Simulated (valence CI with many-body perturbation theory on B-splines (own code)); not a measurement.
E1 transitions of Cm⁸¹⁺

Level of theory: relativistic CI+MBPT: five valence electrons over a frozen Dirac-Fock core [Ne], a basis of 9 s, 9 p, 8 d, 6 f, 3 g, 1 h functions for each j, with the one-electron correlation potential Σ1, the two-electron term Σ2, the three-electron term Σ3, Breit, model QED; selected CI, second order for the rest (own B-spline code, finite nucleus).

No measured spectrum was set against this ion. As an estimate, large intervals hold to a few tenths of a per cent, small ones and those within an open d or f shell to about a per cent. Among the levels kept, up to 620 cm⁻¹ of a level comes from second order outside the variational space, and about a tenth of that is noise between levels of different J, which matters for small intervals.

Lines 51 to 100 of 219 in falling wavelength, among levels below 168.85 Ry, chosen from the strongest by gf and those to the six lowest levels. Wavelengths and rates use the calculated energies. Electric multipoles are in the length gauge, E1 and E2 with the static RPA response of the core. Weak lines are less certain than strong ones. Lines between different terms over intervals too small for the method are left out, as are lines whose strength nearly cancels. The highest levels of a list are the least certain.

Levels are named by their leading jj configuration (3d3/2^4 stands for four electrons in 3d with j = 3/2), which in mixed levels can hold well under half, so a name can repeat and another be missing. Letters in brackets count levels of one name in rising energy.

```tsv
λ vac (Å)	Upper	Lower	A (s⁻¹)	S (a.u.) with core polarisation	S without
41.19	(3s 3p1/2^2 3p3/2 3d3/2) J=3/2 [b]	(3s^2 3p1/2 3p3/2 3d3/2) J=3/2 [b]	3.44e+10	4.74e-03	4.80e-03
41.10	(3s^2 3p1/2 3p3/2 3d3/2) J=5/2 [a]	(3s^2 3p1/2 3p3/2^2) J=5/2	1.75e+10	3.59e-03	3.63e-03
40.97	(3s^2 3p1/2 3p3/2 3d3/2) J=3/2 [a]	(3s^2 3p1/2 3p3/2^2) J=3/2	3.48e+10	4.73e-03	4.78e-03
40.86	(3s 3p1/2^2 3p3/2 3d3/2) J=3/2 [b]	(3s^2 3p1/2 3p3/2 3d3/2) J=1/2 [a]	3.11e+10	4.19e-03	4.24e-03
40.78	(3s 3p1/2^2 3d3/2^2) J=5/2	(3s^2 3p1/2 3d3/2^2) J=5/2	2.93e+10	5.88e-03	5.95e-03
40.68	(3s 3p1/2^2 3p3/2 3d5/2) J=7/2 [a]	(3s^2 3p1/2 3p3/2 3d5/2) J=7/2 [a]	1.01e+10	2.67e-03	2.71e-03
40.38	(3s^2 3p1/2 3d3/2^2) J=5/2	(3s^2 3p1/2 3p3/2 3d3/2) J=3/2 [b]	1.23e+10	2.39e-03	2.42e-03
40.35	(3s 3p1/2^2 3p3/2 3d5/2) J=7/2 [b]	(3s^2 3p1/2 3p3/2 3d5/2) J=9/2	7.81e+10	2.03e-02	2.05e-02
40.02	(3s 3p1/2^2 3p3/2 3d3/2) J=3/2 [b]	(3s^2 3p1/2 3p3/2 3d3/2) J=5/2 [a]	4.94e+10	6.25e-03	6.32e-03
39.98	(3s 3p1/2^2 3d3/2^2) J=5/2	(3s 3p1/2^2 3p3/2 3d3/2) J=3/2 [b]	4.33e+10	8.19e-03	8.29e-03
39.93	(3s^2 3p1/2 3p3/2 3d3/2) J=3/2 [b]	(3s^2 3p1/2 3p3/2^2) J=5/2	6.26e+10	7.87e-03	7.96e-03
39.88	(3s^2 3p1/2 3d3/2 3d5/2) J=9/2	(3s^2 3p1/2 3p3/2 3d5/2) J=7/2 [b]	5.79e+09	1.81e-03	1.83e-03
39.69	(3s 3p1/2^2 3p3/2^2) J=1/2	(3s^2 3p1/2 3p3/2^2) J=3/2	1.49e+08	9.19e-06	9.27e-06
39.16	(3s^2 3p1/2 3p3/2 3d3/2) J=5/2 [a]	(3s^2 3p1/2 3p3/2^2) J=3/2	8.71e+08	1.55e-04	1.57e-04
39.03	(3s 3p1/2^2 3p3/2 3d3/2) J=5/2 [a]	(3s 3p1/2^2 3p3/2^2) J=5/2	7.79e+09	1.37e-03	1.38e-03
39.03	(3s^2 3p1/2 3p3/2 3d3/2) J=7/2	(3s^2 3p1/2 3p3/2^2) J=5/2	4.93e+09	1.16e-03	1.17e-03
38.74	(3s 3p1/2^2 3p3/2 3d3/2) J=1/2 [b]	(3s^2 3p1/2 3p3/2 3d3/2) J=3/2 [b]	1.22e+11	6.99e-03	7.07e-03
38.74	(3s 3p1/2^2 3p3/2 3d3/2) J=3/2 [a]	(3s 3p1/2^2 3p3/2^2) J=5/2	3.40e+10	3.91e-03	3.95e-03
38.68	(3s^2 3p1/2 3d3/2 3d5/2) J=5/2 [a]	(3s^2 3p1/2 3p3/2 3d5/2) J=3/2 [a]	1.47e+10	2.53e-03	2.55e-03
38.54	(3s 3p1/2^2 3d3/2^2) J=1/2	(3s 3p1/2^2 3p3/2 3d3/2) J=1/2 [b]	6.23e+10	3.52e-03	3.56e-03
38.47	(3s^2 3p1/2^2 3d3/2) J=3/2	(3s^2 3p1/2^2 3p3/2) J=3/2	2.43e+10	2.74e-03	2.76e-03
38.45	(3s 3p1/2^2 3p3/2 3d5/2) J=3/2 [b]	(3s^2 3p1/2 3p3/2 3d5/2) J=5/2 [a]	2.23e+10	2.51e-03	2.53e-03
38.38	(3s^2 3p1/2 3p3/2 3d3/2) J=1/2 [a]	(3s^2 3p1/2 3p3/2^2) J=3/2	1.22e+10	6.79e-04	6.86e-04
38.29	(3s 3p1/2^2 3p3/2 3d3/2) J=3/2 [b]	(3s^2 3p1/2 3p3/2 3d3/2) J=3/2 [a]	1.92e+10	2.13e-03	2.15e-03
38.26	(3s 3p1/2^2 3p3/2 3d5/2) J=7/2 [b]	(3s^2 3p1/2 3p3/2 3d5/2) J=7/2 [a]	3.66e+10	8.11e-03	8.20e-03
38.10	(3s^2 3p1/2 3p3/2 3d3/2) J=3/2 [b]	(3s^2 3p1/2 3p3/2^2) J=3/2	3.35e+07	3.66e-06	3.83e-06
37.84	(3s^2 3p1/2 3d3/2^2) J=1/2	(3s^2 3p1/2 3p3/2 3d3/2) J=1/2 [b]	3.64e+10	1.95e-03	1.97e-03
37.48	(3s 3p1/2^2 3d3/2^2) J=3/2	(3s 3p1/2^2 3p3/2 3d3/2) J=3/2 [a]	2.96e+10	3.07e-03	3.10e-03
37.36	(3s 3p1/2^2 3d3/2^2) J=5/2	(3s 3p1/2^2 3p3/2 3d3/2) J=7/2	1.91e+10	2.95e-03	2.98e-03
37.16	(3s 3p1/2^2 3p3/2 3d3/2) J=7/2	(3s 3p1/2^2 3p3/2^2) J=5/2	1.26e+10	2.54e-03	2.57e-03
36.87	(3s 3p1/2^2 3p3/2 3d3/2) J=5/2 [b]	(3s^2 3p1/2 3p3/2 3d3/2) J=7/2	2.46e+10	3.64e-03	3.70e-03
36.39	(3s 3p1/2^2 3d3/2^2) J=1/2	(3s 3p1/2^2 3p3/2 3d3/2) J=3/2 [b]	2.82e+10	1.34e-03	1.35e-03
35.99	(3s^2 3p1/2 3d3/2 3d5/2) J=7/2 [a]	(3s^2 3p1/2 3p3/2 3d5/2) J=7/2 [a]	6.75e+09	1.24e-03	1.26e-03
35.87	(3s^2 3p1/2 3d3/2 3d5/2) J=9/2	(3s^2 3p1/2 3p3/2 3d5/2) J=9/2	2.93e+10	6.68e-03	6.75e-03
35.65	(3s 3p1/2^2 3d3/2^2) J=5/2	(3s 3p1/2^2 3p3/2 3d3/2) J=5/2 [a]	1.59e+10	2.14e-03	2.16e-03
35.20	(3s 3p1/2^2 3p3/2 3d3/2) J=5/2 [b]	(3s^2 3p1/2 3p3/2 3d3/2) J=5/2 [a]	1.42e+10	1.83e-03	1.85e-03
34.94	(3s^2 3p1/2 3d3/2^2) J=3/2	(3s^2 3p1/2 3p3/2 3d3/2) J=5/2 [b]	2.17e+10	1.83e-03	1.85e-03
34.37	(3s^2 3p1/2 3p3/2 3d3/2) J=1/2 [b]	(3s^2 3p1/2 3p3/2^2) J=1/2	5.55e+09	2.23e-04	2.26e-04
34.14	(3s^2 3p1/2 3p3/2 3d3/2) J=5/2 [b]	(3s^2 3p1/2 3p3/2^2) J=5/2	6.73e+09	7.93e-04	8.02e-04
33.85	(3s^2 3p1/2 3p3/2 3d3/2) J=3/2 [c]	(3s^2 3p1/2 3p3/2^2) J=1/2	3.06e+09	2.34e-04	2.37e-04
33.78	(3s^2 3p1/2 3d3/2 3d5/2) J=5/2 [c]	(3s^2 3p1/2 3p3/2 3d5/2) J=7/2 [b]	9.68e+09	1.11e-03	1.12e-03
32.97	(3s 3p1/2^2 3d3/2^2) J=1/2	(3s 3p1/2^2 3p3/2 3d3/2) J=3/2 [a]	3.02e+10	1.07e-03	1.08e-03
32.79	(3s^2 3p1/2 3p3/2 3d3/2) J=5/2 [b]	(3s^2 3p1/2 3p3/2^2) J=3/2	1.38e+09	1.44e-04	1.45e-04
31.93	(3s^2 3p1/2 3p3/2 3d3/2) J=3/2 [c]	(3s^2 3p1/2 3p3/2^2) J=5/2	1.21e+10	7.79e-04	7.91e-04
31.17	(3s^2 3p1/2 3p3/2 3d3/2) J=1/2 [b]	(3s^2 3p1/2 3p3/2^2) J=3/2	1.69e+10	5.06e-04	5.12e-04
30.74	(3s^2 3p1/2 3p3/2 3d3/2) J=3/2 [c]	(3s^2 3p1/2 3p3/2^2) J=3/2	1.39e+09	7.97e-05	8.13e-05
25.07	(3s 3p1/2^2 3p3/2 3d5/2) J=3/2 [a]	(3s^2 3p1/2 3p3/2 3d3/2) J=3/2 [c]	4.78e+10	1.49e-03	1.50e-03
24.14	(3s 3p1/2^2 3p3/2 3d5/2) J=7/2 [a]	(3s^2 3p1/2 3p3/2 3d3/2) J=5/2 [b]	3.06e+10	1.70e-03	1.71e-03
23.34	(3s 3p1/2^2 3p3/2 3d5/2) J=1/2	(3s^2 3p1/2 3p3/2 3d3/2) J=1/2 [b]	9.48e+10	1.19e-03	1.20e-03
23.27	(3s 3p1/2^2 3p3/2 3d5/2) J=7/2 [b]	(3s^2 3p1/2 3p3/2 3d3/2) J=5/2 [b]	5.00e+10	2.49e-03	2.51e-03
```

The calculation behind this took 5 min on one thread of Intel Xeon Platinum 8259CL (Skylake/Cascade Lake). The host was shared, so the time is rough.
